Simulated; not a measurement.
Reaction (substitution at a C–N bond): `F/C=N\CF` + `FBS` → `FBSCF` + `N=CF`

Program: an electronic-structure code. Geometries: PBE0-D4/def2-TZVP. ΔE: electronic, gas phase. CBS: MP2 limit from def2 TZ/QZ plus the TZ coupled-cluster correction, frozen cores. This one scheme is used for every species. Each species was taken in one conformer, which may not be the lowest.

```tsv
species	CCSD(T)/CBS(def2) energy (Eh)
`F/C=N\CF`	-332.15645
`FBS`	-523.64132
`FBSCF`	-662.07604
`N=CF`	-193.72220
```

Q: Work out ΔE.

A: ΔE = (-662.07604) + (-193.72220) − (-332.15645) − (-523.64132) = -0.00047 Eh = -1.2 kJ/mol.

Largest T1 diagnostic among the species: 0.014.

At CCSD(T), def2-SVP lies +23.5 kJ/mol from the extrapolated value and def2-TZVPP +4.2 kJ/mol. Leaving LDA and LC-ωPBE aside and taking each functional with its dispersion term where it has one, the values, not all of them listed here, spread over 5.4 kJ/mol, from ωB97M-V to CAM-B3LYP-D4. LDA lies +6.7 kJ/mol from PBE without D4. In def2-TZVPP, CCSD(T) changes the Hartree–Fock value by −5.1 kJ/mol (the triples alone add −1.1 kJ/mol) and MP2 changes it by −6.7 kJ/mol.

Wall times of runs on species here (5 to 8 atoms): PBE0-D4/def2-TZVPP single point (4 runs), 0.65 to 3.8 s each; PBE0-D4/def2-TZVP vibrational analysis (4 runs), 15 s to 2.3 min each. They ran on 2 threads of various AMD EPYC and Arm Neoverse processors (where recorded). Some hosts were shared, and the program was a development build.
